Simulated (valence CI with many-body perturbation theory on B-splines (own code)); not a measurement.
Values are calculated unless marked as measured or tabulated.
Hyperfine factors and g values of Lv XII

Level of theory: valence CI with perturbative core correlation (CI+MBPT): five valence electrons over a frozen Dirac-Fock core [Rn] 5f14, radial functions for each j: 7 s, 7 p, 8 d, 6 f, 4 g, 1 h, with the one-electron correlation potential Σ1, the two-electron term Σ2, the three-electron term Σ3, Breit, model QED; selected CI, second order for the rest, scaled by the run's own slope (own B-spline code, finite nucleus).

No measured levels were compared; by estimate terms of the open shell hold to 2 to 4 % of their energy, and close levels can change places. Core correlation moves these levels by up to 17000 cm⁻¹, and in measured spectra 5 to 20 % of such shifts remained as error; rates that hang on mixing are uncertain with them. Among the levels kept, up to 610 cm⁻¹ of a level comes from second order outside the variational space, and about a tenth of that is noise between levels of different J, which matters for small intervals. Only levels of the ground parity were solved; by the run's estimate the other parity begins above the list, which can be wrong where configurations are misplaced. The start configuration was taken from a lighter ion of the sequence.

A/g_I is the dipole constant over the nuclear g factor μ/I (μ in nuclear magnetons, uniformly magnetised nucleus), B/Q the quadrupole constant per barn. Both hold the static response of the core; the bare values leave it out. Large factors of s and p1/2 electrons are usually good to 5 to 10 %; those of open d and f shells near neutrality can be off by tens of per cent, and small factors of p3/2, d and f electrons come from cancelling terms and can be off by a factor of two or in sign, in half-filled shells by more. B is blank for J = 1/2, where it vanishes, and for nearly pure S terms. Energies count from the lowest level.

Levels are named by their leading jj configuration (3d3/2^4 stands for four electrons in 3d with j = 3/2), which in mixed levels can hold well under half, so a name can repeat and another be missing. Letters in brackets count levels of one name in rising energy.

```csv
Level,E (cm⁻¹),g,A/g_I (MHz),A/g_I bare,B/Q (MHz/b),B/Q bare
(6d3/2^4 6d5/2) J=5/2,0.0,1.341,-3280,2160,5260,3660
(6d3/2^3 6d5/2^2) J=5/2 [a],42500,1.342,-2720,913,1980,1240
(6d3/2^3 6d5/2^2) J=7/2 [a],56040,1.172,-14.5,2600,7170,6130
(6d3/2^3 6d5/2^2) J=3/2 [a],57302,1.188,-581,4090,5190,4340
(6d3/2^3 6d5/2^2) J=11/2,59898,1.117,442,3680,-1280,-2030
(6d3/2^3 6d5/2^2) J=9/2,63660,1.146,61.9,3180,6600,5440
(6d3/2^3 6d5/2^2) J=5/2 [b],65693,1.142,-386,2960,-141,135
(6d3/2^3 6d5/2^2) J=1/2,67792,1.788,2740,8570,,
(6d3/2^3 6d5/2^2) J=7/2 [b],71993,1.076,647,3800,-7520,-6500
(6d3/2^3 6d5/2^2) J=3/2 [b],87130,0.793,4410,6010,-6790,-5790
(6d3/2^2 6d5/2^3) J=5/2 [a],98369,1.300,-1380,788,280,106
(6d3/2^2 6d5/2^3) J=7/2 [a],107130,1.220,-815,2270,155,198
(6d3/2^2 6d5/2^3) J=11/2,110150,1.092,1160,3650,11.0,-75.4
(6d3/2^2 6d5/2^3) J=9/2 [a],111040,1.150,727,3470,-702,-573
(6d3/2^2 6d5/2^3) J=1/2 [a],112530,0.518,10400,12600,,
(6d3/2^2 6d5/2^3) J=3/2 [a],116200,1.170,399,3520,52.9,-118
(6d3/2^2 6d5/2^3) J=5/2 [b],116900,1.007,1870,4020,-1030,-727
(6d3/2^2 6d5/2^3) J=13/2,117360,1.076,1220,3900,-80.8,-127
(6d3/2^2 6d5/2^3) J=9/2 [b],125400,1.113,822,3570,401,420
(6d3/2^2 6d5/2^3) J=7/2 [b],125620,0.998,2130,4760,244,331
(6d3/2^2 6d5/2^3) J=5/2 [c],127290,1.052,2310,4670,771,527
(6d3/2^2 6d5/2^3) J=3/2 [b],129110,0.861,3600,5500,611,538
(6d3/2^2 6d5/2^3) J=1/2 [b],133640,1.793,-2740,3170,,
(6d3/2^2 6d5/2^3) J=7/2 [c],135160,1.044,1440,4290,-914,-784
(6d3/2^4 7s) J=1/2,144380,2.449,480000,452000,,
(6d3/2^2 6d5/2^3) J=9/2 [c],144410,1.107,1190,3870,1740,1830
(6d3/2^2 6d5/2^3) J=3/2 [c],157420,1.188,-1890,1370,-1660,-1310
(6d3/2^2 6d5/2^3) J=5/2 [d],160180,1.260,-1040,3170,254,440
(6d3/2 6d5/2^4) J=5/2 [a],166160,1.163,1480,2100,-971,-451
(6d3/2 6d5/2^4) J=7/2 [a],174090,1.189,12.4,2970,-7960,-6840
(6d3/2 6d5/2^4) J=3/2 [a],175870,0.996,4320,5030,-5600,-4820
(6d3/2 6d5/2^4) J=11/2,178390,1.075,1420,3840,1190,1960
(6d3/2 6d5/2^4) J=9/2,183750,1.118,1660,4070,-7740,-6540
(6d3/2^3 6d5/2 7s) J=3/2 [a],186020,1.762,146000,138000,1730,1240
(6d3/2 6d5/2^4) J=5/2 [b],188180,1.120,793,3470,814,564
(6d3/2 6d5/2^4) J=7/2 [b],190330,1.010,2630,4470,8790,7480
(6d3/2 6d5/2^4) J=1/2,197510,1.237,-758,-3770,,
(6d3/2^3 6d5/2 7s) J=5/2 [a],201250,1.440,75500,73200,6540,5300
(6d3/2^3 6d5/2 7s) J=1/2,202740,1.208,-110000,-103000,,
(6d3/2^3 6d5/2 7s) J=9/2,205010,1.228,58900,57800,-676,-1850
```

Cost: the run behind this took 12 min of wall time on one thread of Intel Xeon at 2.3 GHz. The host was shared, so the time is rough.
